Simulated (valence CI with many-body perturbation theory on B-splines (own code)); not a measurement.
# Level structure of Cf LVIII

Level of theory: valence CI with perturbative core correlation (CI+MBPT): five valence electrons over a frozen Dirac-Fock core [Kr], a basis of 7 s, 7 p, 8 d, 6 f, 4 g, 1 h functions for each j, with the one-electron correlation potential Σ1, the two-electron term Σ2, the three-electron term Σ3, Breit, model QED; selected CI, second order for the rest, scaled by the run's own slope (own B-spline code, finite nucleus).

No measured spectrum was set against this ion. As an estimate, large intervals hold to a few tenths of a per cent, small ones and those within an open d or f shell to about a per cent. Among the levels kept, up to 350 cm⁻¹ of a level comes from second order outside the variational space, and about a tenth of that is noise between levels of different J, which matters for small intervals. The list stops below the first excitations out of the core. Only levels of the ground parity were solved; by the run's estimate the other parity begins above the list, which can be wrong where configurations are misplaced.

Levels 1 to 27 of 27, with energies above the lowest level, (4d3/2^4 4d5/2) J=5/2. "Leading %" is the weight of the configuration and term that name the level; weights of strongly mixed levels are sums over their largest components and can fall short. In the jj column 3d3/2^4 stands for four electrons in 3d with j = 3/2. Lifetimes count E1, E2, E3, M1 and M2 decay at the calculated energies, and are blank where another channel may lead or the interval is too uncertain; long ones can be off by a factor of two.

| No. | Configuration | Term | J | E (cm⁻¹) | Leading % | Lifetime | g | Leading jj |
| --- | --- | --- | --- | --- | --- | --- | --- | --- |
| 1 | 4d5 | 2D | 5/2 | 0 | 28 |  | 1.230 | 4d3/2^4 4d5/2 (99 %) |
| 2 | 4d5 | 6S | 5/2 | 577670 | 30 | 177 ns | 1.320 | 4d3/2^3 4d5/2^2 (98 %) |
| 3 | 4d5 | 4G | 7/2 | 630340 | 29 | 400 ns | 1.170 | 4d3/2^3 4d5/2^2 (100 %) |
| 4 | 4d5 | 4D | 3/2 | 638920 | 37 | 195 ns | 1.115 | 4d3/2^3 4d5/2^2 (99 %) |
| 5 | 4d5 | 2H | 11/2 | 641100 | 47 |  | 1.091 | 4d3/2^3 4d5/2^2 (100 %) |
| 6 | 4d5 | 2G | 9/2 | 664960 | 37 | 287 μs | 1.128 | 4d3/2^3 4d5/2^2 (99 %) |
| 7 | 4d5 | 2D | 5/2 | 683160 | 41 | 14.0 μs | 1.120 | 4d3/2^3 4d5/2^2 (99 %) |
| 8 | 4d5 | 2F | 7/2 | 701290 | 40 | 9.56 μs | 1.056 | 4d3/2^3 4d5/2^2 (99 %) |
| 9 | 4d5 | 2S | 1/2 | 704890 | 36 | 70.1 μs | 1.707 | 4d3/2^3 4d5/2^2 (98 %) |
| 10 | 4d5 | 2D | 3/2 | 789470 | 67 | 3.15 μs | 0.809 | 4d3/2^3 4d5/2^2 (98 %) |
| 11 | 4d5 | 6S | 5/2 | 1201200 | 40 | 95.6 ns | 1.343 | 4d3/2^2 4d5/2^3 (98 %) |
| 12 | 4d5 | 4D | 7/2 | 1244900 | 52 | 163 ns | 1.209 | 4d3/2^2 4d5/2^3 (100 %) |
| 13 | 4d5 | 4G | 11/2 | 1250900 | 51 | 243 ns | 1.094 | 4d3/2^2 4d5/2^3 (100 %) |
| 14 | 4d5 | 4G | 9/2 | 1257900 | 65 | 243 ns | 1.143 | 4d3/2^2 4d5/2^3 (99 %) |
| 15 | 4d5 | 4D | 1/2 | 1277700 | 79 | 130 ns | 0.409 | 4d3/2^2 4d5/2^3 (99 %) |
| 16 | 4d5 | 2I | 13/2 | 1278400 | 100 | 1.25 μs | 1.068 | 4d3/2^2 4d5/2^3 (100 %) |
| 17 | 4d5 | 4P | 3/2 | 1286900 | 54 | 103 ns | 1.157 | 4d3/2^2 4d5/2^3 (99 %) |
| 18 | 4d5 | 2F | 5/2 | 1290300 | 42 | 178 ns | 1.019 | 4d3/2^2 4d5/2^3 (99 %) |
| 19 | 4d5 | 2H | 9/2 | 1318700 | 52 | 165 ns | 1.102 | 4d3/2^2 4d5/2^3 (100 %) |
| 20 | 4d5 | 2G | 7/2 | 1328400 | 61 | 507 ns | 0.983 | 4d3/2^2 4d5/2^3 (100 %) |
| 21 | 4d5 | 2D | 3/2 | 1335200 | 81 | 390 ns | 0.866 | 4d3/2^2 4d5/2^3 (98 %) |
| 22 | 4d5 | 4F | 5/2 | 1335400 | 66 | 149 ns | 1.052 | 4d3/2^2 4d5/2^3 (99 %) |
| 23 | 4d5 | 4P | 1/2 | 1365300 | 51 | 218 ns | 1.736 | 4d3/2^2 4d5/2^3 (96 %) |
| 24 | 4d5 | 2G | 7/2 | 1369200 | 49 | 314 ns | 1.027 | 4d3/2^2 4d5/2^3 (99 %) |
| 25 | 4d5 | 2G | 9/2 | 1409000 | 81 | 582 ns | 1.103 | 4d3/2^2 4d5/2^3 (99 %) |
| 26 | 4d5 | 2P | 3/2 | 1472900 | 74 | 560 ns | 1.178 | 4d3/2^2 4d5/2^3 (99 %) |
| 27 | 4d5 | 2D | 5/2 | 1496600 | 82 | 369 ns | 1.176 | 4d3/2^2 4d5/2^3 (98 %) |

The ionisation energy to 4d4 3P_0 of the next ion comes out as 3583.1 eV (NIST: 3581 ± 6 eV (theoretical)). All 27 levels together are meant to be complete up to 1648800 cm⁻¹.

Cost: a run of the calculation behind this took 2.7 min of wall time on one thread of Arm Neoverse N1. The host was shared with other jobs.
